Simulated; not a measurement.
Reactions of C2H10N2Si, SMILES `CN[SiH](C)N`.

Computed with an electronic-structure code on PBE0-D4/def2-TZVP structures; ΔE is electronic, products minus reactants. CBS: MP2 limit from def2 TZ/QZ plus the TZ coupled-cluster correction, frozen cores. This one scheme is used for every species. For Ge, Mg outer-core shells are correlated without core-valence functions, which leaves a few kJ/mol of doubt a bond. Scalar relativity is left out up to krypton. One conformer a species, not always the lowest.

(1) Order these by ΔE at CCSD(T)/CBS, lowest first. (Best estimate.)
A. `CN[SiH](C)N` + `C[CH](C)[Mg][OH]` → `CN[SiH](C)O` + `C[CH](C)[Mg][NH2]`
B. `CN[SiH](C)N` + `N#CN` → `C[SiH](N)NC#N` + CH₃NH₂
C. `CN[SiH](C)N` + `[SiH3]SCS` → `CN[SiH](N)[SiH3]` + `CSCS`
D. `CN[SiH](C)N` + `[OH][Ge][SH]` → `C[S][Ge][OH]` + `CN[SiH2]N`
E. `CN[SiH](C)N` + `C[O][GeH2][Cl]` → `CO[SiH](C)N` + `C[NH][GeH2][Cl]`
F. `CN[SiH](C)N` + `C[Si](O)(F)F` → `CN[SiH](C)F` + `C[Si](N)(O)F`

Largest T1 diagnostic: 0.015, for `[OH][Ge][SH]`.

Answers

(1) E (-40.1 kJ/mol), B (-15.0 kJ/mol), F (-4.1 kJ/mol), A (+19.3 kJ/mol), D (+60.8 kJ/mol), C (+111.1 kJ/mol).

Wall times of runs on species here: PBE0-D4/def2-TZVP vibrational analysis (14 runs), 12 s to 3.7 min each. They ran on 2 to 4 threads of various AMD EPYC, Arm Neoverse and Intel Xeon processors (where recorded). Some shared hosts; development build.
